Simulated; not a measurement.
# Energy profile

The step: Si₂H₅Cl ([SiH3][SiH2][Cl]) + CH₄ → CH₈Si₂ ([CH3][SiH2][SiH3]) + HCl; bonds formed: Si1–C7, Cl2–H6; bonds broken: Si1–Cl2, H6–C7 (atoms numbered as in the saddle structure below).

| atom | x (Å) | y (Å) | z (Å) |
| --- | --- | --- | --- |
| Si1 | -0.3774 | -0.4982 | -0.6233 |
| Cl2 | 2.2432 | -0.1415 | -0.3301 |
| H3 | 0.0452 | -1.0700 | -1.9150 |
| H4 | -1.8478 | -0.2388 | -0.7818 |
| Si5 | 0.0337 | -1.4929 | 1.4383 |
| H6 | 0.7776 | 0.9005 | -0.5533 |
| C7 | -0.1893 | 1.6483 | -0.6917 |
| H8 | 0.4723 | -0.4279 | 2.3731 |
| H9 | -1.2366 | -2.0784 | 1.9620 |
| H10 | 1.0462 | -2.5614 | 1.2917 |
| H11 | 0.5849 | 2.4253 | -0.6628 |
| H12 | -0.8608 | 1.8175 | 0.1473 |
| H13 | -0.6908 | 1.7175 | -1.6545 |

Electronic energies by CCSD(T) at an estimated basis limit (MP2 extrapolated from triple and quadruple zeta, plus CCSD(T) − MP2 in triple zeta), on PBE0-D4/def2-TZVP structures; CH$_{9}$ClSi$_{2}$, singlet; no counterpoise correction. Basis: def2-TZVPP and def2-QZVPP; cores frozen in the correlated methods. Extrapolation: Hartree–Fock as exp(−7.88 √X), correlation as X^−2.97.

(1) Give the profile in kJ/mol, counted from the separated reactants. (An estimate is asked for; the value comes from the calculation.)

The T1 diagnostic stays at or below 0.012.

Results:

(1) By the calculation:
```
                                                                                                                                             point  kJ/mol
separated: Si$_{2}$H$_{5}$Cl (linked as [SiH3][SiH2][Cl]; Si1, Cl2, H3, H4, Si5, H8, H9, H10; singlet) + CH$_{4}$ (H6, C7, H11, H12, H13; singlet)     0.0
                                                                                                                                   start structure    -5.3
                                                                                                                                            saddle   256.1
                                                                                                                                     end structure    92.0
     separated: CH$_{8}$Si$_{2}$ (linked as [CH3][SiH2][SiH3]; Si1, H3, H4, Si5, C7, H8, H9, H10, H11, H12, H13; singlet) + HCl (Cl2, H6; singlet)    99.7
```

For scale, one of the runs: CCSD(T)/def2-TZVPP, 283 basis functions, launched by `dft run in.yaml --threads 8 --pin off --events-out ev --progress --plain --max-ram 19148MiB`. Time: 76 s of wall clock on 8 CPU threads of an Intel Xeon Platinum 8488C; the host was shared. Peak host memory: 7.6 GiB.
